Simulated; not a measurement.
The numbers below are computed, except where a source is named.
Ionisation ladder of berkelium, from Bk XLV to Bk LXVI. Each ion is in the ground configuration listed by NIST, and IE = E(next ion) - E(this ion). Code: a radial shooting solver on a logarithmic mesh with Libxc functionals. Model: Dirac Kohn-Sham, BLYP, spin-unpolarised, spherical densities, finite nucleus; open shells fill j = l - 1/2 first; Fermi nuclear charge, rms radius 5.82 fm (estimated from 0.836 A^(1/3) + 0.57 fm).

species	configuration	E (hartree)	IE, Delta-SCF (eV)	IE, NIST (eV)	kind	error (eV)
Bk XLV	[Kr] 4d10 4f7	-31029.4610	2180.2	2140	theory	+40.2
Bk XLVI	[Kr] 4d10 4f6	-30949.3390	2278.8	2240	theory	+38.8
Bk XLVII	[Kr] 4d10 4f5	-30865.5938	2358.8	2320	theory	+38.8
Bk XLVIII	[Kr] 4d10 4f4	-30778.9106	2439.7	2410	theory	+29.7
Bk XLIX	[Kr] 4d10 4f3	-30689.2520	2521.7	2490	theory	+31.7
Bk L	[Kr] 4d10 4f2	-30596.5807	2604.7	2580	theory	+24.7
Bk LI	[Kr] 4d10 4f1	-30500.8599	2688.7	2670	theory	+18.7
Bk LII	[Kr] 4d10	-30402.0531	3082.3	3080	theory	+2.3
Bk LIII	[Kr] 4d9	-30288.7794	3159.6	3154	theory	+5.6
Bk LIV	[Kr] 4d8	-30172.6654	3237.5	3232	theory	+5.5
Bk LV	[Kr] 4d7	-30053.6902	3315.9	3315	theory	+0.9
Bk LVI	[Kr] 4d6	-29931.8330	3394.9	3393	theory	+1.9
Bk LVII	[Kr] 4d5	-29807.0736	3474.4	3469	theory	+5.4
Bk LVIII	[Kr] 4d4	-29679.3919	3634.6	3630	theory	+4.6
Bk LIX	[Kr] 4d3	-29545.8221	3717.2	3709	theory	+8.2
Bk LX	[Kr] 4d2	-29409.2160	3800.4	3797	theory	+3.4
Bk LXI	[Kr] 4d1	-29269.5538	3884.1	3877	theory	+7.1
Bk LXII	[Kr]	-29126.8166	4210.1	4202	theory	+8.1
Bk LXIII	[Ar] 3d10 4s2 4p5	-28972.0992	4290.2	4281	theory	+9.2
Bk LXIV	[Ar] 3d10 4s2 4p4	-28814.4363	4370.6	4365	theory	+5.6
Bk LXV	[Ar] 3d10 4s2 4p3	-28653.8210	4451.0	4445	theory	+6.0
Bk LXVI	[Ar] 3d10 4s2 4p2	-28490.2490	4964.0	4940	theory	+24.0

Reference values: NIST Atomic Spectra Database (exp. = measured, semi-emp. = semi-empirical, theory = theoretical value adopted there). The ionisation energy per charge of the ion left behind rises most, in proportion, at Bk LII ([Kr] 4d10), from 52.719 to 59.276 eV. Spin polarisation and multiplet splitting are left out, so open shells lie too high by an amount that depends on their filling.

Beside tabulated values, note that spin-unpolarised runs miss the spin-polarisation part of the exchange energy of open shells.

Time and hardware: 23 timed runs behind this took 0.08 to 0.12 s of wall time each (median 0.1 s), on one thread (processor not recorded).
